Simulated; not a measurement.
Program: an electronic-structure code.

Input file:

```yaml
crystal:
  periodic: [false, false, false]
  atoms:
    - { symbol: Si, position_ang: [0.384288, 0.042792, -0.195079] }
    - { symbol: H, position_ang: [0.40528, -0.017489, 1.279123] }
    - { symbol: Cl, position_ang: [2.305543, 0.093619, -0.890631] }
    - { symbol: Cl, position_ang: [-0.582328, 1.730067, -0.835657] }
    - { symbol: Cl, position_ang: [-0.544731, -1.605242, -0.978617] }
    - { symbol: "N", position_ang: [-2.756004, -0.056461, 1.476135] }
    - { symbol: H, position_ang: [-2.747558, -0.62997, 0.635425] }
    - { symbol: H, position_ang: [-2.454371, 0.875105, 1.199094] }
    - { symbol: H, position_ang: [-2.04202, -0.432421, 2.096206] }
basis:
  gaussian: { orbitals: def2-SVP }
hamiltonian:
  xc: pbe0
  dispersion: d4
neb:
  order_check: false
  images: 9
  f_tol: 0.05
  max_iterations: 8
  initial_path: linear
  final_atoms:
    - { symbol: Si, position_ang: [-0.59840158, -0.21591789, -0.57186849] }
    - { symbol: H, position_ang: [-0.37929499, 1.48397133, 2.4457447] }
    - { symbol: Cl, position_ang: [1.14096513, -1.0755114, 0.10825594] }
    - { symbol: Cl, position_ang: [-0.27682371, 1.80741822, -0.59421271] }
    - { symbol: Cl, position_ang: [-0.92263856, -0.91925155, -2.46512165] }
    - { symbol: "N", position_ang: [-1.98101424, -0.53889938, 0.3493542] }
    - { symbol: H, position_ang: [-2.50140188, -1.39823319, 0.22009723] }
    - { symbol: H, position_ang: [-2.098975, -0.13295464, 1.27038699] }
    - { symbol: H, position_ang: [-0.41431618, 0.9893785, 3.02336279] }
  optimiser: cg
```

Command:

```bash
$ dft run input.yaml --threads 2 --pin off --max-ram 3072MiB --backend cpu --events-out ev --progress --plain --runs-dir out
```

Q: Does this input run?

A: The input was rejected before any iteration.

```
Error: YAML parse error: error: line 34 column 14: unknown variant `cg`, expected one of quadratic_models, fire, lbfgs
  --> <input>:34:14
   |
32 |     - { symbol: H, position_ang: [-2.098975, -0.13295464, 1.27038699] }
33 |     - { symbol: H, position_ang: [-0.41431618, 0.9893785, 3.02336279] }
34 |   optimiser: cg
   |              ^ unknown variant `cg`, expected one of quadratic_models, fire, lbfgs
```

The PBE0-D4/def2-SVP path search behind this (9 atoms in its input) lasted 0.02 s of wall time on 2 threads of Arm Neoverse V1. The host was shared with other jobs. The program was a development build.
